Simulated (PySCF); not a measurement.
def2 core potentials replace the inner electrons of Te. The geometry has C5v symmetry (within 0.05 Å) and had no frequency check at the DFT level, so a distortion to lower symmetry isn't ruled out.

Z-matrix (Å, degrees):
```
B
H 1 1.2000
B 1 1.7797 2 121.18
H 3 1.2006 1 123.58 2 0.00
B 3 1.7595 4 117.01 1 -142.05
H 5 1.1996 3 125.77 4 -2.11
B 5 1.7595 6 125.77 3 -77.64
H 7 1.2006 5 117.01 6 2.12
B 7 1.7594 8 117.01 5 75.91
H 9 1.1996 7 125.78 8 -2.12
B 9 1.7594 10 125.78 7 -77.65
H 11 1.2006 9 117.01 10 2.12
B 11 1.7595 12 117.01 9 75.91
H 13 1.1996 11 125.77 12 -2.12
B 13 1.7595 14 125.77 11 -77.64
H 15 1.2006 13 117.01 14 2.11
B 3 1.7596 4 117.01 5 -75.90
H 17 1.1996 3 125.77 4 2.11
B 17 1.7594 18 125.77 3 77.65
H 19 1.2006 17 117.01 18 -2.12
B 19 1.7594 20 117.01 17 -75.90
H 21 1.1996 19 125.77 20 2.12
Te 13 2.3013 14 108.33 11 141.18
```
Charge 0, spin multiplicity 1.

**Question.** What dipole moment, total energy and HOMO–LUMO gap does ωB97X-D3(BJ)/def2-SVPD // PBE0-D3(BJ)/def2-SVP (PySCF) give?

**Answer.** 
```
Item                 Result
-------------  ------------
dipole moment        5.88 D
total energy   -548.3622 Ha
HOMO–LUMO gap      10.56 eV
```
